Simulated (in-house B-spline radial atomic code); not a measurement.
**Md V (Md4+): [Rn] 5f11**

Level of theory: Dirac-Kohn-Sham OLYP, spherical fractional occupations, Fermi nucleus of rms radius 5.89206 fm; calculated with an all-electron radial atomic-structure program (B-spline basis).

Effective charges: Z_r = [3n² - l(l+1)]/(2<r>) from the radius, Z_e = n√(-2ε) from the energy, and Slater's rules. Values are occupation-weighted means over j. An effective charge above Z reflects the relativistic contraction of the inner shells.

| shell | electrons | ε (eV) | <r> (bohr) | Z_r | Z_e | Slater |
| --- | --- | --- | --- | --- | --- | --- |
| 1s | 2 | -145800 | 0.01182 | 126.95 | 103.52 | 100.70 |
| 2s | 2 | -28298 | 0.04866 | 123.31 | 91.21 | 96.85 |
| 2p | 6 | -23321 | 0.04646 | 107.62 | 82.80 | 96.85 |
| 3s | 2 | -7386.6 | 0.1274 | 106.00 | 69.90 | 89.75 |
| 3p | 6 | -6008 | 0.1326 | 94.30 | 63.04 | 89.75 |
| 3d | 10 | -4712.6 | 0.1231 | 85.33 | 55.83 | 79.85 |
| 4s | 2 | -2014.7 | 0.2745 | 87.44 | 48.67 | 73.25 |
| 4p | 6 | -1558 | 0.2972 | 77.39 | 42.80 | 73.25 |
| 4d | 10 | -1080.6 | 0.3102 | 67.70 | 35.65 | 61.85 |
| 4f | 14 | -641.5 | 0.2997 | 60.06 | 27.47 | 50.45 |
| 5s | 2 | -501.84 | 0.5561 | 67.44 | 30.37 | 43.35 |
| 5p | 6 | -352.22 | 0.6259 | 58.32 | 25.44 | 43.35 |
| 5d | 10 | -190.65 | 0.7269 | 47.46 | 18.72 | 29.85 |
| 6s | 2 | -107.54 | 1.201 | 44.97 | 16.87 | 13.90 |
| 6p | 6 | -70.502 | 1.466 | 36.14 | 13.66 | 13.90 |
| 5f | 11 | -52.747 | 0.998 | 31.56 | 9.84 | 19.50 |

The least bound orbital is 5f7/2 at -51.71 eV, while the most diffuse is 6p3/2 (<r> = 1.543 bohr against 1.009 bohr): energy order and size order differ.

Spin-orbit splittings of the orbital energies (j = l + 1/2 above j = l - 1/2 when positive): 2p 6156 eV, 3p 1453 eV, 3d 277.3 eV, 4p 396.6 eV, 4d 70.09 eV, 4f 19.62 eV, 5p 104.1 eV, 5d 15.44 eV, 6p 18 eV, 5f 2.414 eV.

For the 1s electron the small component carries 15.9 % of the norm, the zero-frequency Breit interaction raises the level by 713.4 eV, self-energy by 518.8 eV, and vacuum polarisation lowers it by 150.1 eV.

Cost: the calculation behind this took 1.8 s on one thread (processor not recorded).
